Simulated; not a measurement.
Ideal-gas functions of BCl₃FHSi, SMILES `FB[Si](Cl)(Cl)Cl` at 800 K and 1 bar, from a frequency run at PBE0-D4/def2-TZVP.

Molar mass 165.26 g/mol, point group Cs (symmetry number 1), electronic degeneracy 1, moments of inertia 376.406, 460.598, 474.926 u Å². Harmonic wavenumbers (cm⁻¹, unscaled): 31, 87, 135, 166, 181, 204, 324, 456, 584, 596, 675, 790, 1095, 1344, 2606.

Use S(trans) = R[1.5 ln M + 2.5 ln T − 1.1517]; rotational temperatures θ = 24.2544 K / I; S(rot) = R[ln(√π/σ · √(T³/θAθBθC)) + 1.5]; for each mode x = 1.438777 ν̃/T, S = R[x/(eˣ − 1) − ln(1 − e⁻ˣ)] and H = RT x/(eˣ − 1); 1 cm⁻¹ = 0.0119627 kJ/mol; R = 8.31446 J/(mol·K).

**Question.** By hand: the entropy, in J/(mol·K).

**Answer.** Translation 193.1. Rotation: θ = 0.0644, 0.0527, 0.0511 K, giving 136.6. Vibration, mode by mode: 32.32, 23.75, 20.10, 18.40, 17.68, 16.70, 12.92, 10.19, 8.28, 8.12, 7.19, 6.06, 3.91, 2.74, 0.44, in all 188.8. Electronic 0.0. Sum 518.5 J/(mol·K).

**Question.** By hand: H − E and G − E in kJ/mol, counted from the electronic energy.

**Answer.** Zero-point energy ½ × 9274 × 0.0119627 = 55.5; thermal vibration 62.4; translation, rotation and pV give 4 RT = 26.6. H − E = 144.5 kJ/mol, and G − E = 144.5 − 800 × 518.5/1000 = -270.3 kJ/mol.

Vibration gives 36 % of the entropy, 76.2 J/(mol·K) of it from the modes under 150 cm⁻¹: soft modes count most, and the harmonic formula is weakest for them. The sum counts one conformer and one mirror image; others add a mixing term.

Wall times of runs on this molecule (7 atoms): PBE0-D4/def2-TZVP relaxation, 46 s; PBE0-D4/def2-TZVP vibrational analysis, 2.6 min. They ran on 4 threads (processor not recorded). The program was a development build.
